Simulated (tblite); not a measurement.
A geometry optimisation, step by step.

Compound: C5H7AlO2.
Numbering: `[CH2:1]=[CH:2][C:3]1=[O+:4][AlH2-:5][O:6][CH:7]=[CH:8]1` (hydrogens: H9, H10 on C1; H11 on C2; H12, H13 on Al5; H14 on C7; H15 on C8)
Bond orders are those of one Lewis drawing.

Computed with GFN2-xTB (tblite), gas phase: L-BFGS steps from a force-field or distance-geometry start until the largest atomic force falls under 0.01 eV/Å. 9 of its 40 geometries are shown.

Step 0: E = -639.7280 eV, largest atomic force 4.138 eV/Å
```
atom  x, y, z in Å  |  force x, y, z in eV/Å
C1     -2.522   -1.216   -0.190   -0.371   0.193  -0.034
C2     -1.907   -0.034   -0.174    0.781  -0.188   0.172
C3     -0.425    0.073   -0.038   -0.137   2.152  -0.172
O4      0.258   -0.978    0.037    0.501   0.478   0.079
Al5     2.096   -1.006    0.212    1.485  -0.314   0.100
O6      2.473    0.793    0.189   -3.339   1.940  -0.335
C7      1.462    1.750    0.076    3.049  -2.772   0.377
C8      0.159    1.457   -0.021   -2.143  -1.704  -0.141
H9     -3.603   -1.250   -0.280    0.274  -0.153   0.017
H10    -1.993   -2.150   -0.114    0.072  -0.020  -0.004
H11    -2.501    0.862   -0.240    0.207   0.227  -0.018
H12     2.525   -1.658    1.598   -0.465   0.294  -0.248
H13     2.752   -1.721   -1.049   -0.486   0.289   0.157
H14     1.756    2.789    0.076    0.442   0.060   0.019
H15    -0.536    2.296   -0.103    0.129  -0.481   0.030
```

Step 5: E = -640.3612 eV, largest atomic force 0.607 eV/Å
```
atom  x, y, z in Å  |  force x, y, z in eV/Å
C1     -2.513   -1.205   -0.188    0.069   0.072   0.012
C2     -1.884   -0.030   -0.165   -0.009  -0.203  -0.017
C3     -0.430    0.130   -0.045    0.151  -0.050   0.057
O4      0.342   -0.883    0.046    0.063  -0.170   0.008
Al5     2.150   -1.055    0.215   -0.158   0.223  -0.017
O6      2.356    0.789    0.180   -0.133  -0.214   0.006
C7      1.453    1.680    0.081    0.279  -0.370   0.016
C8      0.104    1.424   -0.027   -0.105   0.171  -0.024
H9     -3.585   -1.260   -0.279    0.010  -0.004   0.002
H10    -1.988   -2.140   -0.116    0.131  -0.021   0.007
H11    -2.465    0.876   -0.240    0.101   0.137   0.006
H12     2.493   -1.620    1.592   -0.031   0.032   0.219
H13     2.722   -1.685   -1.051    0.023   0.003  -0.240
H14     1.783    2.725    0.079    0.065  -0.001   0.015
H15    -0.542    2.263   -0.102   -0.456   0.397  -0.050
```

Step 10: E = -640.3998 eV, largest atomic force 0.113 eV/Å
```
atom  x, y, z in Å  |  force x, y, z in eV/Å
C1     -2.502   -1.207   -0.186    0.033  -0.015  -0.001
C2     -1.873   -0.035   -0.165   -0.055   0.031   0.003
C3     -0.421    0.137   -0.042   -0.032  -0.104  -0.012
O4      0.342   -0.882    0.048   -0.007   0.022   0.007
Al5     2.147   -1.059    0.213   -0.077  -0.043  -0.009
O6      2.330    0.753    0.180   -0.057  -0.033  -0.006
C7      1.447    1.660    0.080    0.000   0.096   0.007
C8      0.087    1.447   -0.030   -0.006  -0.029   0.004
H9     -3.576   -1.264   -0.278    0.093  -0.018   0.008
H10    -1.965   -2.139   -0.115    0.045   0.030   0.005
H11    -2.433    0.886   -0.238   -0.024   0.029  -0.003
H12     2.479   -1.601    1.620   -0.035   0.045  -0.004
H13     2.716   -1.671   -1.085   -0.031   0.041  -0.007
H14     1.804    2.697    0.082    0.070   0.024   0.004
H15    -0.586    2.287   -0.107    0.082  -0.077   0.004
```

Step 15: E = -640.4056 eV, largest atomic force 0.084 eV/Å
```
atom  x, y, z in Å  |  force x, y, z in eV/Å
C1     -2.490   -1.208   -0.186    0.006   0.020   0.003
C2     -1.875   -0.029   -0.164    0.018   0.012  -0.003
C3     -0.424    0.134   -0.042    0.002   0.045   0.006
O4      0.332   -0.891    0.049   -0.046   0.028  -0.007
Al5     2.128   -1.067    0.211    0.016  -0.007   0.001
O6      2.314    0.742    0.179    0.074   0.005   0.007
C7      1.448    1.663    0.081    0.009  -0.037  -0.003
C8      0.088    1.443   -0.030    0.024   0.036  -0.001
H9     -3.561   -1.274   -0.277   -0.013  -0.052  -0.001
H10    -1.942   -2.133   -0.112    0.043   0.035   0.002
H11    -2.435    0.894   -0.238   -0.022  -0.036   0.000
H12     2.465   -1.586    1.626   -0.029   0.011  -0.026
H13     2.705   -1.658   -1.095   -0.035   0.013   0.021
H14     1.824    2.697    0.085   -0.044  -0.071   0.002
H15    -0.583    2.280   -0.108   -0.004   0.000  -0.002
```

Step 20: E = -640.4094 eV, largest atomic force 0.063 eV/Å
```
atom  x, y, z in Å  |  force x, y, z in eV/Å
C1     -2.479   -1.206   -0.184    0.001  -0.023  -0.001
C2     -1.879   -0.020   -0.165   -0.024  -0.002   0.001
C3     -0.429    0.142   -0.042   -0.009   0.006  -0.005
O4      0.319   -0.890    0.049    0.029   0.006   0.001
Al5     2.113   -1.070    0.209   -0.002   0.019   0.002
O6      2.323    0.734    0.180   -0.024   0.011  -0.003
C7      1.455    1.653    0.082    0.001  -0.010   0.001
C8      0.094    1.444   -0.030   -0.013  -0.012  -0.003
H9     -3.548   -1.298   -0.275   -0.005  -0.020   0.000
H10    -1.909   -2.117   -0.110    0.032  -0.018   0.004
H11    -2.448    0.894   -0.239   -0.023   0.030  -0.003
H12     2.445   -1.574    1.624   -0.004  -0.041   0.032
H13     2.686   -1.646   -1.098   -0.002  -0.040  -0.030
H14     1.829    2.684    0.087    0.015   0.037   0.001
H15    -0.579    2.280   -0.110    0.030   0.055   0.002
```

Step 24: E = -640.4113 eV, largest atomic force 0.044 eV/Å
```
atom  x, y, z in Å  |  force x, y, z in eV/Å
C1     -2.473   -1.211   -0.184    0.015   0.014   0.003
C2     -1.887   -0.017   -0.165    0.036   0.004  -0.003
C3     -0.436    0.148   -0.043    0.034   0.017   0.008
O4      0.315   -0.882    0.048   -0.008   0.000  -0.003
Al5     2.108   -1.070    0.209   -0.006  -0.031   0.000
O6      2.326    0.733    0.180   -0.030  -0.009  -0.003
C7      1.457    1.651    0.082   -0.005   0.033   0.002
C8      0.094    1.447   -0.030    0.008   0.043  -0.004
H9     -3.540   -1.320   -0.274    0.012  -0.026   0.002
H10    -1.882   -2.110   -0.108   -0.014  -0.003  -0.002
H11    -2.460    0.897   -0.240   -0.004  -0.030   0.002
H12     2.433   -1.580    1.631   -0.009  -0.018  -0.036
H13     2.673   -1.652   -1.106   -0.017  -0.015   0.036
H14     1.833    2.682    0.088   -0.003   0.005  -0.001
H15    -0.565    2.294   -0.109   -0.010   0.017  -0.001
```

Step 29: E = -640.4132 eV, largest atomic force 0.041 eV/Å
```
atom  x, y, z in Å  |  force x, y, z in eV/Å
C1     -2.461   -1.213   -0.183    0.016  -0.018   0.000
C2     -1.887   -0.014   -0.165   -0.011  -0.003   0.002
C3     -0.436    0.160   -0.044   -0.013   0.012  -0.006
O4      0.311   -0.872    0.047    0.006   0.013   0.002
Al5     2.100   -1.077    0.209   -0.026   0.032  -0.003
O6      2.318    0.729    0.179    0.014   0.022   0.003
C7      1.458    1.656    0.082    0.003  -0.015  -0.001
C8      0.095    1.460   -0.032   -0.007  -0.011   0.005
H9     -3.526   -1.346   -0.273    0.006   0.034   0.001
H10    -1.862   -2.106   -0.106    0.027  -0.027   0.002
H11    -2.471    0.892   -0.240   -0.003   0.020  -0.002
H12     2.418   -1.595    1.626   -0.001  -0.020  -0.004
H13     2.656   -1.666   -1.102   -0.001  -0.022   0.002
H14     1.839    2.686    0.089    0.022  -0.001   0.002
H15    -0.557    2.313   -0.110   -0.032  -0.018  -0.004
```

Step 34: E = -640.4139 eV, largest atomic force 0.016 eV/Å
```
atom  x, y, z in Å  |  force x, y, z in eV/Å
C1     -2.454   -1.217   -0.182   -0.001   0.005   0.000
C2     -1.888   -0.013   -0.165    0.002   0.000   0.000
C3     -0.438    0.166   -0.044    0.001  -0.008   0.002
O4      0.309   -0.865    0.047    0.003  -0.003   0.001
Al5     2.094   -1.075    0.208    0.015  -0.004   0.000
O6      2.318    0.732    0.180    0.000  -0.001   0.001
C7      1.458    1.658    0.082   -0.002   0.006   0.001
C8      0.094    1.465   -0.032   -0.001  -0.001  -0.001
H9     -3.518   -1.349   -0.271    0.006   0.004   0.001
H10    -1.850   -2.107   -0.105    0.003   0.015  -0.001
H11    -2.475    0.891   -0.240   -0.001  -0.007  -0.001
H12     2.412   -1.604    1.622   -0.008  -0.002   0.002
H13     2.649   -1.676   -1.099   -0.007  -0.003  -0.004
H14     1.844    2.686    0.089   -0.004   0.006  -0.002
H15    -0.561    2.316   -0.110   -0.005  -0.006  -0.001
```

Step 39: E = -640.4140 eV, largest atomic force 0.009 eV/Å
```
atom  x, y, z in Å  |  force x, y, z in eV/Å
C1     -2.452   -1.216   -0.182    0.001   0.000   0.000
C2     -1.887   -0.012   -0.165    0.003   0.001   0.000
C3     -0.437    0.166   -0.044    0.003   0.001  -0.001
O4      0.310   -0.865    0.047    0.000  -0.001   0.001
Al5     2.096   -1.075    0.208   -0.004   0.003   0.000
O6      2.318    0.732    0.180    0.000   0.003   0.001
C7      1.458    1.660    0.082   -0.001   0.000  -0.001
C8      0.094    1.466   -0.032    0.001   0.000   0.001
H9     -3.516   -1.349   -0.271   -0.003  -0.004   0.000
H10    -1.846   -2.105   -0.105    0.000  -0.004   0.000
H11    -2.476    0.890   -0.241    0.007   0.005   0.001
H12     2.408   -1.607    1.622   -0.002  -0.001   0.000
H13     2.646   -1.678   -1.100   -0.002  -0.001  -0.001
H14     1.844    2.688    0.089   -0.005  -0.001  -0.001
H15    -0.563    2.314   -0.111    0.002  -0.002   0.000
```

**Question.** Summarise the path.

**Answer.** The energy falls by 0.6860 eV from step 0 to step 39; nine tenths of that is first reached at step 5. It falls at every step. The largest force goes from 4.138 to 0.009 eV/Å. Among the bonds O6–C7 changes most, from 1.397 to 1.269 Å; the atoms move by 0.106 Å rms after alignment.

**Question.** Follow the three bonds and two angles with the largest change from start to end.

**Answer.** 
```
step  E above end (eV)  largest force (eV/Å)  O6–C7 (Å)  C3–C8 (Å)  Al5–H13 (Å)  H12–Al5–H13 (°)  O4–Al5–O6 (°)
   0            0.6860                 4.138      1.397      1.502        1.591            113.3          100.8
   2            0.1899                 1.106      1.260      1.413        1.560            116.0           96.3
   3            0.1169                 0.702      1.263      1.398        1.540            118.1           93.8
   5            0.0528                 0.607      1.272      1.400        1.525            120.7           90.8
   7            0.0256                 0.349      1.270      1.405        1.535            121.8           90.2
   8            0.0203                 0.260      1.269      1.404        1.540            122.0           90.4
  10            0.0141                 0.113      1.269      1.405        1.544            123.2           90.1
  12            0.0113                 0.107      1.270      1.406        1.544            124.0           89.8
  14            0.0092                 0.086      1.269      1.406        1.545            124.3           90.0
  15            0.0083                 0.084      1.268      1.405        1.545            124.3           90.2
  17            0.0064                 0.097      1.267      1.404        1.542            124.6           90.7
  19            0.0050                 0.057      1.268      1.403        1.539            125.2           90.9
  20            0.0046                 0.063      1.268      1.403        1.539            125.3           90.8
  22            0.0035                 0.062      1.268      1.403        1.542            125.6           90.8
  24            0.0027                 0.044      1.268      1.403        1.545            125.6           90.8
  25            0.0023                 0.050      1.267      1.403        1.545            125.6           90.7
  27            0.0015                 0.069      1.268      1.404        1.543            125.5           90.5
  29            0.0008                 0.041      1.268      1.404        1.541            125.4           90.3
  31            0.0003                 0.045      1.268      1.404        1.542            125.0           90.3
  32            0.0002                 0.023      1.268      1.404        1.542            124.8           90.3
  34            0.0001                 0.016      1.268      1.404        1.542            124.7           90.3
  36            0.0000                 0.014      1.269      1.404        1.541            124.8           90.2
  37            0.0000                 0.015      1.269      1.404        1.541            124.8           90.2
  39            0.0000                 0.009      1.269      1.404        1.542            124.8           90.2
```

The cost below is that of the whole relaxation. On an Intel Xeon at 2.50 GHz with one thread, shared host with 64 logical CPUs at a one-minute load of 58, this took 0.6 s wall.
